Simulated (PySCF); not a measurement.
C3H8BFO, SMILES COB(C)CF.

The structure is a stationary point at PBE0-D3(BJ)/def2-SVP. The geometry has at least one imaginary mode, so it is a saddle point at that level. The structure was generated by enumeration, and PubChem lists no compound with its InChIKey, so it may never have been made. Other conformers were not sampled.

Two levels are set side by side: PBE/def2-TZVP (PySCF) and CAM-B3LYP/def2-TZVP (PySCF). Same geometry, gas phase. Differences are taken from unrounded values.

```json
[
 {"quantity": "orbital gap (eV)", "PBE": "5.83"},
 {"quantity": "highest occupied level (eV)", "PBE": "-6.57"},
 {"quantity": "lowest empty level (eV)", "PBE": "-0.74"},
 {"quantity": "dipole moment (D)", "PBE": "2.57"},
 {"quantity": "mean polarisability (bohr³)", "PBE": "57.4"}
]
```

Task: These are the PBE values. What does CAM-B3LYP give? (An estimate is asked for; the answer gives what the named calculation found.)

Result: 
```json
[
 {"quantity": "orbital gap (eV)", "CAM-B3LYP": "10.94", "PBE minus CAM-B3LYP": "-5.12"},
 {"quantity": "highest occupied level (eV)", "CAM-B3LYP": "-9.57", "PBE minus CAM-B3LYP": "3.00"},
 {"quantity": "lowest empty level (eV)", "CAM-B3LYP": "1.37", "PBE minus CAM-B3LYP": "-2.12"},
 {"quantity": "dipole moment (D)", "CAM-B3LYP": "2.72", "PBE minus CAM-B3LYP": "-0.15"},
 {"quantity": "mean polarisability (bohr³)", "CAM-B3LYP": "54.3", "PBE minus CAM-B3LYP": "3.1"}
]
```

Without exact exchange PBE keeps part of each electron's self-repulsion, which lifts occupied levels and narrows the gap. Loosely held outer electrons make PBE densities more polarisable. Differences between two approximate levels are no errors against the true value.

Rough cost on one machine, each run with all the roots and properties that it gave: CAM-B3LYP against PBE within a factor of 2.
